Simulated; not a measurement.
Reactions of CH₂F₄OSn (`[F][SnH2][O]C(F)(F)F`).

Gas-phase electronic energies from the program, PBE0-D4/def2-TZVP geometries. CBS: MP2 limit from def2 TZ/QZ plus the TZ coupled-cluster correction, frozen cores. This one scheme is used for every species. DFT in def2-TZVPP. Elements past krypton have def2 core potentials. For Ge, I, Sn outer-core shells are correlated without core-valence functions, which leaves a few kJ/mol of doubt a bond. Scalar relativity is left out up to krypton. Each species was taken in one conformer, which may not be the lowest. Close contacts that the SMILES don't draw, and that count in the energies: H···Al 2.00 Å in `C[B]1[CH2][Al]1[Cl]`; H···Al 1.95 Å in `C[B]1[CH2][AlH]1`.

```
                                                                                         reaction  CCSD(T)/CBS(def2) (kJ/mol)
                    `[F][SnH2][O]C(F)(F)F` + `[SH][GeH3]` → `[F][SnH2][SH]` + `FC(F)(F)[O][GeH3]`                           ?
                      `[F][SnH2][O]C(F)(F)F` + `[F][GeH3]` → `FC(F)(F)[O][SnH3]` + `[F][GeH2][F]`                         -11
`[F][SnH2][O]C(F)(F)F` + `C[B]1[CH2][Al]1[Cl]` → `[F][SnH]([Cl])[O]C(F)(F)F` + `C[B]1[CH2][AlH]1`                          79
                                    `[F][SnH2][O]C(F)(F)F` + NH₃ → `[NH2][SnH2][F]` + `OC(F)(F)F`                          36
                     `[F][SnH2][O]C(F)(F)F` + `FC1CCCO1` → `[F][SnH]([F])[O]C(F)(F)F` + `C1CCOC1`                         -74
                      `[F][SnH2][O]C(F)(F)F` + `[SnH3][I]` → `[F][SnH2][I]` + `FC(F)(F)[O][SnH3]`                           ?
                  `[F][SnH2][O]C(F)(F)F` + `C=CC[SiH3]` → `C=C[CH2][SnH2][F]` + `FC(F)(F)O[SiH3]`                         -38
                            `[F][SnH2][O]C(F)(F)F` + `C#CCCF` → `C#[C][SnH2][F]` + `FCCOC(F)(F)F`                          86
      `[F][SnH2][O]C(F)(F)F` + `[OH][SnH]([F])[F]` → `[F][SnH]([F])[O]C(F)(F)F` + `[OH][SnH2][F]`                           ?
                              `[F][SnH2][O]C(F)(F)F` + `N#CCF` → `N#[C][SnH2][F]` + `FCOC(F)(F)F`                          50
```

Question: Fill in the missing values. (Best estimate.)

Answer: the program gave: `[F][SnH2][O]C(F)(F)F` + `[SH][GeH3]` → `[F][SnH2][SH]` + `FC(F)(F)[O][GeH3]`: -13.5 kJ/mol; `[F][SnH2][O]C(F)(F)F` + `[SnH3][I]` → `[F][SnH2][I]` + `FC(F)(F)[O][SnH3]`: +0.9 kJ/mol; `[F][SnH2][O]C(F)(F)F` + `[OH][SnH]([F])[F]` → `[F][SnH]([F])[O]C(F)(F)F` + `[OH][SnH2][F]`: +16.3 kJ/mol.

Largest T1 diagnostic: 0.015, for `[OH][SnH]([F])[F]`.

Wall times of runs on species here (4 to 13 atoms): PBE0-D4/def2-TZVPP single point (29 runs), 0.46 to 6.5 s each on 2 to 4 threads, plus one NVIDIA H100 GPU for 3 of the runs; CCSD(T)/def2-TZVPP single point (29 runs), 1.6 s to 7 min each on 2 to 4 threads, plus one NVIDIA H100 GPU for 8 of the runs; PBE0-D4/def2-TZVP relaxation (29 runs), 2.4 s to 2.4 min each on 2 to 4 threads, plus one NVIDIA H100 GPU for 4 of the runs; PBE0-D4/def2-TZVP vibrational analysis (23 runs), 7.5 s to 3.5 min each on 2 to 4 threads. They ran on various AMD EPYC and Arm Neoverse processors (where recorded). Some hosts and some GPUs were shared, and the program was a development build.
